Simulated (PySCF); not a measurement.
Al₂Br₂F₄, singlet, geometry from GFN2-xTB (such geometries of metal compounds can be far from the true shape).

PySCF was given this input:
```python
from pyscf import gto, scf

mol = gto.M(
    atom='''
Al    1.55810956   -0.00134451    0.00036310
Al   -1.55809240    0.00136709    0.00731589
Br    0.00155530    1.81553385   -0.01098241
F     2.26190107    0.00238496    1.47426211
F     2.27338087   -0.00628316   -1.46799452
Br   -0.00158050   -1.81556702   -0.00029714
F    -2.25529235    0.00631564    1.48434075
F    -2.27991639   -0.00232106   -1.45783533
''',
    basis='cc-pvdz',
    verbose=4,
)

mf = scf.RHF(mol)
mf = mf.density_fit(auxbasis='def2-universal-jkfit')
mf.kernel()
```

Question: Give the total energy at the level DF-HF/cc-pVDZ (PySCF).

Answer: -6026.8316 Eh

Question: What is the computed HOMO-LUMO gap (DF-HF/cc-pVDZ)?

Answer: 15.67 eV

Question: Estimate the nuclear repulsion energy that DF-HF/cc-pVDZ returns for this input.

Answer: 1295.2527 Eh

Question: Predict the Mulliken (on the basis functions themselves) charges in atom order from DF-HF/cc-pVDZ.

Answer: Al1 1.19, Al2 1.19, Br3 -0.17, F4 -0.51, F5 -0.51, Br6 -0.17, F7 -0.51, F8 -0.51

Question: Estimate the number of basis functions that DF-HF/cc-pVDZ returns for this input.

Answer: 146
